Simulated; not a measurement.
Species: Si2H4, charge 0, multiplicity 3. 
Coordinates optimised at B3LYP-D3(BJ)/def2-TZVP:
SMILES: [SiH][SiH3]
```xyz
6

Si     0.0275     1.0386     0.7131
H     -0.3603     2.3524     0.1251
Si    -0.0015    -0.9169    -0.5492
H      0.9247    -0.8278    -1.7057
H     -1.3648    -1.2131    -1.0562
H      0.4361    -2.0152     0.3419
```
Charge 0, spin multiplicity 3.

Quantity: vertical ionisation energy (to the doublet state of charge +1; each state is the SCF solution reached for its spin), in eV. Frozen core in correlated methods unless marked; unrestricted references for open shells; no spin-orbit coupling. No relativistic terms. CBS(X,Y): correlation extrapolated as X^-3; Hartree-Fock from the larger set. [CCSD(T)-MP2]/basis is that difference in the basis named.

```json
[
 {"level": "HF/aug-cc-pV(D+d)Z", "program": "unnamed code", "vertical ionisation energy (eV)": "7.41"},
 {"level": "HF/aug-cc-pV(T+d)Z", "program": "unnamed code", "vertical ionisation energy (eV)": "7.41"},
 {"level": "HF/def2-TZVPPD", "program": "unnamed code", "vertical ionisation energy (eV)": "7.41"},
 {"level": "HF/def2-QZVPPD", "program": "unnamed code", "vertical ionisation energy (eV)": "7.41"},
 {"level": "B3LYP/def2-TZVPD", "program": "unnamed code", "vertical ionisation energy (eV)": "7.79"},
 {"level": "wB97M-V/def2-TZVPD", "program": "unnamed code", "vertical ionisation energy (eV)": "7.69"},
 {"level": "SCS-MP2/def2-TZVPPD", "program": "unnamed code", "vertical ionisation energy (eV)": "7.70"}
]
```

**Question.** Predict the RI-MP2/CBS(aug-cc-pV(T+d)Z,aug-cc-pV(Q+d)Z)+[CCSD(T)-MP2]/aug-cc-pV(T+d)Z result.

**Answer.** 7.92 eV
